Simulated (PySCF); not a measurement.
Isomers of C7H9NOSi, mass 151.045 u with the commonest isotopes. Method used: PBE0/pcSseg-1 in PySCF (dipole) on a GFN2-xTB geometry, gas phase. One conformer each, none proved a minimum here; rigid rotors.

Question: Order these by out-of-plane moment Σ m c² = (Ia + Ib − Ic)/2, smallest first.
A. `[CH3:1][CH2:2][C:3]1=[CH:4][SiH2:5][C:6]([C:7]#[N:8])=[CH:9][O:10]1` with C1–C2–C3–C4 -98°
B. `[CH3:1][C@H:2]1[SiH2:3][CH:4]=[C:5]1[C:6]#[C:7][C:8]([NH2:9])=[O:10]` with C7–C8–N9–H 0° and 180°
C. `[CH:1]#[C:2][C@@H:3]1[SiH2:4][CH2:5][CH2:6][O:7][C@H:8]1[C:9]#[N:10]` with C2–C3–Si4–C5 -79°, C3–Si4–C5–C6 -44°, Si4–C5–C6–O7 58°, C5–C6–O7–C8 -71°
D. `[CH3:1]/[C:2]([CH:3]=[O:4])=[CH:5]\[CH:6]=[CH:7]/[SiH2:8][C:9]#[N:10]` with C1–C2–C3–O4 0°, C2–C5–C6–C7 -176°, C6–C7–Si8–C9 175°

Answer: D (5.58 u·Å²), B (16.16 u·Å²), A (26.87 u·Å²), C (136.29 u·Å²).

Question: Order these by rotational constant B, smallest first.
A. `[CH3:1]/[C:2]([CH:3]=[O:4])=[CH:5]\[CH:6]=[CH:7]/[SiH2:8][C:9]#[N:10]` with C1–C2–C3–O4 0°, C2–C5–C6–C7 -176°, C6–C7–Si8–C9 175°
B. `[CH3:1][C@H:2]1[SiH2:3][CH:4]=[C:5]1[C:6]#[C:7][C:8]([NH2:9])=[O:10]` with C7–C8–N9–H 0° and 180°
C. `[CH:1]#[C:2][C@@H:3]1[SiH2:4][CH2:5][CH2:6][O:7][C@H:8]1[C:9]#[N:10]` with C2–C3–Si4–C5 -79°, C3–Si4–C5–C6 -44°, Si4–C5–C6–O7 58°, C5–C6–O7–C8 -71°
D. `[CH3:1][CH2:2][C:3]1=[CH:4][SiH2:5][C:6]([C:7]#[N:8])=[CH:9][O:10]1` with C1–C2–C3–C4 -98°

Answer: A (366.0 MHz), B (461.2 MHz), D (666.6 MHz), C (1046 MHz).

Question: Order these by rotational constant A, largest first.
A. `[CH3:1][C@H:2]1[SiH2:3][CH:4]=[C:5]1[C:6]#[C:7][C:8]([NH2:9])=[O:10]` with C7–C8–N9–H 0° and 180°
B. `[CH3:1][CH2:2][C:3]1=[CH:4][SiH2:5][C:6]([C:7]#[N:8])=[CH:9][O:10]1` with C1–C2–C3–C4 -98°
C. `[CH3:1]/[C:2]([CH:3]=[O:4])=[CH:5]\[CH:6]=[CH:7]/[SiH2:8][C:9]#[N:10]` with C1–C2–C3–O4 0°, C2–C5–C6–C7 -176°, C6–C7–Si8–C9 175°
D. `[CH:1]#[C:2][C@@H:3]1[SiH2:4][CH2:5][CH2:6][O:7][C@H:8]1[C:9]#[N:10]` with C2–C3–Si4–C5 -79°, C3–Si4–C5–C6 -44°, Si4–C5–C6–O7 58°, C5–C6–O7–C8 -71°

Answer: C (3871 MHz), A (3002 MHz), B (2593 MHz), D (1474 MHz).

| SMILES | point group | Ia (u·Å²) | Ib (u·Å²) | Ic (u·Å²) | κ | μa (D) | μb (D) | μc (D) |
| --- | --- | --- | --- | --- | --- | --- | --- | --- |
| CCC1=C[SiH2]C(C#N)=CO1 | C1 | 194.89 | 758.15 | 899.30 | -0.90 | 5.52 | 0.84 | 0.38 |
| C#C[C@@H]1[SiH2]CCO[C@H]1C#N | C1 | 342.89 | 483.33 | 553.63 | -0.53 | 2.51 | 1.44 | 0.42 |
| C/C(C=O)=C\C=C/[SiH2]C#N | C1 | 130.55 | 1380.97 | 1500.36 | -0.98 | 1.26 | 0.76 | 0.35 |
| C[C@H]1[SiH2]C=C1C#CC(N)=O | C1 | 168.37 | 1095.87 | 1231.92 | -0.96 | 1.53 | 3.33 | 0.79 |

Timing: 4 timed runs behind this (PBE0/pcSseg-1 NMR shielding; inputs of 19 atoms) took 54 to 75 s of wall time each, on one thread of Arm Neoverse N1 or Arm Neoverse V1. The hosts were shared with other jobs.
